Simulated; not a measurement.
Results of a calculation; reference values are marked as such.
All-electron atom: neutral flerovium in [Rn] 5f14 6d10 7s2 7p1.75 7d0.25 (fractional occupations, a model configuration). Code: a radial shooting solver on a logarithmic mesh with Libxc functionals. Model: Dirac Kohn-Sham, PBE, spin-unpolarised, spherical densities, point nucleus; open shells fill j = l - 1/2 first.

Unscreened Slater integrals over Kohn-Sham orbitals (hartree). Large and small components are both included.

integral,value
"F0(7d3/2,7d3/2)",0.039823
"F2(7d3/2,7d3/2)",0.022835
"F0(7d3/2,7p1/2)",0.049410
"G1(7d3/2,7p1/2)",0.00020180
"F0(7d3/2,6d5/2)",0.049432
"F2(7d3/2,6d5/2)",0.00064689
"G2(7d3/2,6d5/2)",2.1288e-05
"G4(7d3/2,6d5/2)",1.7130e-05
"F0(7d3/2,7s1/2)",0.049423
"G2(7d3/2,7s1/2)",4.2656e-05
"F0(7p1/2,7p1/2)",0.32925
"F0(7p1/2,6d5/2)",0.39341
"G3(7p1/2,6d5/2)",0.088423
"F0(7p1/2,7s1/2)",0.36371
"G1(7p1/2,7s1/2)",0.23543
"F0(6d5/2,6d5/2)",0.56027
"F2(6d5/2,6d5/2)",0.29680
"F4(6d5/2,6d5/2)",0.19887
"F0(6d5/2,7s1/2)",0.46411
"G2(6d5/2,7s1/2)",0.17002
"F0(7s1/2,7s1/2)",0.41374

Cost: the run behind this took 0.96 s of wall time on one thread (processor not recorded).
